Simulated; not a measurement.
Abridged output of a molecular run:

```
Functional definition: HF
1137 factors; integrals over basis functions are off by at most 1.3e-3 eV
mean field evaluation 1: about -5364.6691 eV, gradient 3.8e1 eV
mean field evaluation 2: about -5364.7855 eV, gradient 3.8e1 eV
mean field evaluation 4: about -5368.6374 eV, gradient 3.6e0 eV
mean field evaluation 8: about -5368.6819 eV, gradient 9.8e-5 eV
mean field -5368.68186983 eV, -197.2954196930 hartree, gradient 5.1e-6 eV, S^2 0.000000; 0 other end points of the search recorded, 0 dependent functions left out; unrestricted orbitals would lower it
5 core orbitals not correlated: weight in the atoms' cores, before any rotation towards them, 1.000 or more for the frozen orbitals, at most 0.000 for the correlated occupied ones
reference -5368.68186983 eV, -197.2954196930 hartree; 14, 14 occupied and 91, 91 virtual orbitals, 1137 factors
second order -18.08554140 eV of doubles, -0.00000000 eV of singles
cycle   1  -19.04013868 eV  change   -9.5e-1 eV  update   9.4e-2
cycle   2  -19.54082179 eV  change   -5.0e-1 eV  update   3.0e-2
cycle   3  -19.64503170 eV  change   -1.0e-1 eV  update   1.5e-2
cycle   4  -19.64459477 eV  change    4.4e-4 eV  update   4.6e-3
cycle   5  -19.64367320 eV  change    9.2e-4 eV  update   2.2e-3
cycle   6  -19.64376371 eV  change   -9.1e-5 eV  update   7.0e-4
cycle   7  -19.64354000 eV  change    2.2e-4 eV  update   2.6e-4
cycle   8  -19.64354868 eV  change   -8.7e-6 eV  update   9.2e-5
cycle   9  -19.64353942 eV  change    9.3e-6 eV  update   2.4e-5
perturbative correction -0.63449697 eV, -0.0233173335 hartree
Total energy: -5388.95990621 eV, -198.0406237852 hartree
```

Its atoms:

Cartesian coordinates in Å:
```
C 1.470 0.770 1.236
C 0.710 1.022 0.171
B -0.338 0.020 -0.411
C -0.585 -1.403 0.221
N -1.069 0.423 -1.534
H 2.192 1.484 1.623
H 1.398 -0.173 1.771
H 0.843 1.992 -0.311
H -1.360 -1.977 -0.295
H -0.879 -1.321 1.272
H 0.331 -2.002 0.208
H -1.763 -0.154 -1.976
H -0.949 1.319 -1.975
```

Q: Which basis set was used?
A. def2-TZVPP
B. def2-SVP
C. cc-pV(T+d)Z
D. def2-QZVPP

A: B. It gives 110 functions.

Q: Write the keys of the input that set method, charge and spin (a neutral closed shell needs none for the last two).

A: 
```yaml
correlation: {method: ccsd_t}
```

Wall-clock times of runs on this molecule (13 atoms): CCSD(T)/def2-SVP single point, 6 s; CCSD(T)/def2-TZVPP single point, 2.8 min. They ran on 4 threads of Arm Neoverse V1. The hosts were shared, so the times are rough. The program was a development build.
